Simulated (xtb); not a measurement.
xtb input (GFN1-xTB):

```bash
xtb mol.xyz --gfn 1 --opt tight --chrg 0 --uhf 0
```
mol.xyz:
```
15

C     -1.65691817    -0.79636213    -0.38564540
C     -0.52278099     0.04773370     0.19469952
C     -0.46619912     1.43026824    -0.45296424
C      0.80136404    -0.68756656     0.04906601
O      1.82004174     0.05445435     0.71634923
H     -2.61685148    -0.29235873    -0.26218020
H     -1.72504826    -1.77093654     0.10270601
H     -1.50946393    -0.96629567    -1.45591552
H     -0.69727634     0.17533522     1.26861938
H     -0.31107238     1.34253724    -1.53252840
H      0.35026452     2.02193010    -0.04104718
H     -1.40035727     1.97263530    -0.29401560
H      0.71345967    -1.69213926     0.48169695
H      1.04011140    -0.80010022    -1.01781706
H      2.66310579    -0.39068173     0.58875250
```

End of the output:

```
     1   6 C        7   1 H                                       1.0909516
     1   6 C        8   1 H                                       1.0915633
     2   6 C        9   1 H                                       1.0979084
     3   6 C       10   1 H                                       1.0916396
     3   6 C       11   1 H                                       1.0899077
     3   6 C       12   1 H                                       1.0903657
     4   6 C       13   1 H                                       1.1033066
     4   6 C       14   1 H                                       1.1037005
     5   8 O       15   1 H                                       0.9643988 (min)

 * 4 distinct bonds (by element types)

   Z      Z             #   av. dist./Å        max./Å        min./Å
   1 H    6 C           9     1.0944001     1.1037005     1.0899077
   6 C    6 C           3     1.5312759     1.5334974     1.5298118
   1 H    8 O           1     0.9643988     0.9643988     0.9643988
   6 C    8 O           1     1.4159072     1.4159072     1.4159072

optimized geometry written to: xtbopt.xyz

           -------------------------------------------------
          | TOTAL ENERGY              -18.559362728718 Eh   |
          | GRADIENT NORM               0.000264842762 Eh/α |
          | HOMO-LUMO GAP               8.778533019209 eV   |
           -------------------------------------------------

------------------------------------------------------------------------
------------------------------------------------------------------------
 total:
 SCF:
 ANC optimizer:
```
